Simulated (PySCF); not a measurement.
PySCF input for Ga2(mu-OMe)2(H)4 (C₂H₁₀Ga₂O₂), SMILES C[O][GaH2].C[O][GaH2] (of the two monomers; the molecule is their bridged dimer), neutral, multiplicity 1, IEF-PCM-ωB97X/def2-SVP. The structure is a stationary point at PBE-D3(BJ)/def2-SVP. The isomer is the one that the SMILES or the coordinates give; other isomers of the formula were not compared.

```python
import numpy as np
from pyscf import gto, scf, dft
from pyscf.solvent import pcm

mol = gto.M(
    atom='''
    Ga    1.47441002   -0.27885669    0.07461058
    Ga   -1.47227139    0.27375157   -0.12013055
    O     0.24833187    1.23654519   -0.24881605
    C     0.45639599    2.53819697    0.28787309
    H     1.33536675    2.54803645    0.96877850
    H     0.63493619    3.27175746   -0.52790648
    H    -0.42916612    2.87030847    0.87270122
    H     2.19251376    0.01581429    1.44647640
    H     2.08555753   -0.82897802   -1.27070613
    O    -0.25096469   -1.22127248    0.33309819
    C    -0.46170888   -2.52917421   -0.18799304
    H    -1.46573323   -2.89932177    0.10846643
    H    -0.39140374   -2.55489339   -1.29936862
    H     0.29275439   -3.23004406    0.22738239
    H    -2.20321399    0.84009289    1.15642448
    H    -2.06496944   -0.05083179   -1.54466621
    ''',
    basis='def2-SVP',
    charge=0,
    spin=0,
    max_memory=1600,
    verbose=3,
)
mf = dft.RKS(mol, xc='wb97x').density_fit(auxbasis='def2-universal-jkfit')
mf.grids.level = 3
mf.conv_tol = 1e-9
mf.max_cycle = 100
mf.kernel()
res = {}
for name, eps in {'water': 78.355, 'N,N-dimethylformamide': 37.219, 'chlorobenzene': 5.6968}.items():
    s = mf.PCM()
    s.with_solvent.method, s.with_solvent.eps, s.with_solvent.lebedev_order = 'IEF-PCM', eps, 17
    s.kernel(mf.make_rdm1())
    res[name] = (s.e_tot, eps, s.dip_moment(), s.mo_energy, s.converged)
    print(f'{name}: electrostatic solvation free energy {(s.e_tot - mf.e_tot) * 627.509474:.3f} kcal/mol')
```

Log of the run:

```
converged SCF energy = -4081.81991446177

WARN: PCM is an experimental feature. It is still in testing.
Features and APIs may be changed in the future.

converged SCF energy = -4081.82580328854
Dipole moment(X, Y, Z, Debye): -0.01220, -0.02875,  0.10658
water: electrostatic solvation free energy -3.695 kcal/mol

WARN: PCM is an experimental feature. It is still in testing.
Features and APIs may be changed in the future.

converged SCF energy = -4081.82566055016
Dipole moment(X, Y, Z, Debye): -0.01204, -0.02858,  0.10561
N,N-dimethylformamide: electrostatic solvation free energy -3.606 kcal/mol

WARN: PCM is an experimental feature. It is still in testing.
Features and APIs may be changed in the future.

converged SCF energy = -4081.82432194591
Dipole moment(X, Y, Z, Debye): -0.01088, -0.02705,  0.09672
chlorobenzene: electrostatic solvation free energy -2.766 kcal/mol
```

Self-consistency was reached.
